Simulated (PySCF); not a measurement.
CH$_{5}$NSi, singlet, at a GFN2-xTB geometry; B3LYP/6-31+G*, IEF-PCM(water) (PySCF).

This input is right and runs as meant.

PySCF was given this input:
```python
from pyscf import gto, scf, dft, solvent

mol = gto.Mole()
mol.atom = '''
    Si   -0.451969    0.022007    0.558049
    C     0.653792    1.318266   -0.331917
    H     0.512568    2.312280    0.089206
    H     0.427286    1.382448   -1.396941
    H     1.712254    1.074330   -0.233801
    N    -0.055898   -1.341886   -0.406056
    H     0.586359   -1.336751   -1.187785
    H    -0.442362   -2.256792   -0.249469
'''
mol.basis = '6-31+g*'
mol.charge = 0
mol.spin = 0
mol.verbose = 4
mol.build()

mf = dft.RKS(mol)
mf.xc = 'b3lyp'
mf = mf.PCM()
mf.with_solvent.method = 'IEF-PCM'
mf.with_solvent.eps = 78.3553
mf.kernel()
```

It converges to -385.36658 Eh.

Edit:
```diff
 mf.with_solvent.method = 'IEF-PCM'
-mf.with_solvent.eps = 78.3553
+mf.with_solvent.eps = 1.78
 mf.kernel()
```

What happens when this is run?

The optical dielectric constant of water was typed for the static one. The run ends without an error, but with the wrong result: -385.36222 Eh against -385.36658 Eh for the correct input (2.74 kcal/mol).

Edit:
```diff
 mf = mf.PCM()
-mf.with_solvent.method = 'IEF-PCM'
+mf.with_solvent.method = 'IEFPCM-SMD'
 mf.with_solvent.eps = 78.3553
```

What does the program do after this edit?

The model's name is misspelt. The program stops before any SCF cycle: `RuntimeError: Unknown implicit solvent model: IEFPCM-SMD`.

Edit:
```diff
 mf.xc = 'b3lyp'
-mf = mf.PCM()
-mf.with_solvent.method = 'IEF-PCM'
-mf.with_solvent.eps = 78.3553
+mf.PCM()
 mf.kernel()
```

Predict the outcome of the edited job.

mf.PCM() returns a new object, which wasn't kept. The run ends without an error, but with the wrong result: -385.36017 Eh against -385.36658 Eh for the correct input (4.02 kcal/mol).
